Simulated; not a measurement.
Problem. These are the eigenvalues of the occupied orbitals of an atom or ion with whole-number occupations (eV). Method: Dirac Kohn-Sham, exchange-only PBE, spin-unpolarised, spherical densities, finite nucleus; Fermi nuclear charge, rms radius of each element as measured or else 0.836 A^(1/3) + 0.57 fm; computed with a radial shooting solver on a logarithmic mesh with Libxc functionals.

1s1/2: -137402.4
2s1/2: -32889.66
2p1/2: -32224.46
2p3/2: -27338.97
3s1/2: -13497.18

Which element is it, and in what charge state? The configuration may be excited. Open shells, if any, fill j = l - 1/2 first.

Solution. Z = 96, curium, charge +85: Cm85+ in [Ne] 3s1. The list shows which subshells hold electrons but not how many an open one holds; the 1s level, -5049.4 hartree, gives Z - s = 100.5 by -(Z - s)^2/2, which with screening and relativity narrows Z to a few neighbours, and the depths of the outer levels then fix element, charge and occupations together.

The run behind this took 0.03 s of wall time on one thread (processor not recorded).
